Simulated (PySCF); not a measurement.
Input of a run (PBE0-D3(BJ)/def2-TZVP geometry optimisation, gas phase (PySCF 2.14.0)), started from GFN2-xTB:
```
{"job": {"xc": "PBE0", "basis": "def2-TZVP", "d3": "d3bj", "grid": 2, "shake": 0.01, "kind": "geom"}, "charge": 0, "multiplicity": 1}
N      2.312940    -0.214790    -0.071380
C      0.918470    -0.069570    -0.021720
C      0.291090     1.173830    -0.219030
C     -1.031120     1.288920    -0.227600
C     -1.872390     0.166720    -0.056940
C     -1.254460    -1.042860     0.142840
F     -2.004910    -2.150740     0.329860
C      0.136280    -1.185730     0.158190
H      2.831300     0.654490     0.077110
H      2.689520    -1.027600     0.327270
H      0.920000     2.048400    -0.341320
H     -1.514690     2.254650    -0.364910
H     -2.973070     0.251090    -0.063020
H      0.543870    -2.161900     0.322880
```

Output (energies in Eh, forces in Eh/bohr):
```
step   0  E = -386.56754609  max force = 0.061631
step   1  E = -386.57031624  max force = 0.021045
step   2  E = -386.57230020  max force = 0.008840
step   3  E = -386.57274917  max force = 0.010661
step   4  E = -386.57306663  max force = 0.002641
step   5  E = -386.57311430  max force = 0.004183
step   6  E = -386.57321443  max force = 0.001518
step   7  E = -386.57322350  max force = 0.001392
step   8  E = -386.57324638  max force = 0.000545
step   9  E = -386.57325113  max force = 0.000247
optimisation converged
```

Problem. Summarise the run.

Solution. The energy falls by 15.0 kJ/mol over 10 energy and gradient evaluations, the largest force component goes from 0.0616 to 2.5e-04 Eh/bohr, and the atoms move by 0.026 Å rms after alignment. The bond that changes most is C3–C4 (both ends aromatic CH carbon), which lengthens by 0.056 Å. Bonds longer at the end by more than 0.005 Å: 5 of 14; shorter: 7. Among the angles that change most is H9–N1–H10, from 116.8° to 113.0°. The energy never rose by more than 1e-6 Eh on the way. The first step brought 49 % of the lowering.

Problem. What are the final bond lengths?

Solution. N1–C2 1.382 Å, C2–C3 1.398 Å, C3–C4 1.383 Å, C4–C5 1.388 Å, C5–C6 1.381 Å, C6–F7 1.341 Å, C6–C8 1.379 Å, C2–C8 1.396 Å, N1–H9 1.006 Å, N1–H10 1.006 Å, C3–H11 1.084 Å, C4–H12 1.084 Å, C5–H13 1.082 Å, C8–H14 1.084 Å. Numbering counts from 1 in the input's order; the species is `Nc1cccc(F)c1`.

The run used 284 basis functions and 73 SCF cycles in all. The run took 5.1 min on one thread of an Arm Neoverse V2, no GPU, shared host with 96 logical CPUs at a one-minute load of 24, and the process peaked at 1.3 GiB of memory.

Not checked by PBE0-D3(BJ)/def2-TZVP frequencies.

The values belong to the conformer `[NH2:1][c:2]1[cH:3][cH:4][cH:5][c:6]([F:7])[cH:8]1`: H–N1–C2–C3 23°, H–N1–C2–C3 159°.
